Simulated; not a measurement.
The numbers below are computed, except where a source is named.
Question: The mean radii <r> (bohr) of the occupied orbitals of an atom or ion are listed with their occupations. Code: a radial shooting solver on a logarithmic mesh with Libxc functionals. Model: scalar-relativistic Kohn-Sham, SCAN, spin-polarised, spherical densities, finite nucleus; meta-GGA in the generalised Kohn-Sham scheme; Fermi nuclear charge, rms radius of each element as measured or else 0.836 A^(1/3) + 0.57 fm.

| orbital | occ. | <r> |
|---|---|---|
| 1s up | 1 | 0.01240 |
| 1s down | 1 | 0.01240 |
| 2s up | 1 | 0.05194 |
| 2s down | 1 | 0.05193 |
| 2p up | 3 | 0.04931 |
| 2p down | 3 | 0.04930 |
| 3s up | 1 | 0.1328 |
| 3s down | 1 | 0.1328 |
| 3p up | 3 | 0.1379 |
| 3p down | 3 | 0.1378 |
| 3d up | 5 | 0.1255 |
| 3d down | 5 | 0.1255 |
| 4s up | 1 | 0.2678 |
| 4s down | 1 | 0.2680 |
| 4p up | 3 | 0.2830 |
| 4p down | 3 | 0.2833 |
| 4d up | 4 | 0.2813 |

Name the element and its charge. Open shells, if any, are filled with parallel spins first.

Answer: Z = 98, californium, charge +58: Cf58+ in [Kr] 4d4. The 1s radius gives Z: for a bare nucleus <r> = (2 gamma + 1)/(2Z) with gamma = sqrt(1 - (Z/c)^2), 0.01223 bohr for Z = 98, and screening makes it slightly larger (0.01240 here). The occupations add up to 40, and the charge is Z minus that.

The calculation behind this took 0.17 s of wall time on one thread (processor not recorded).
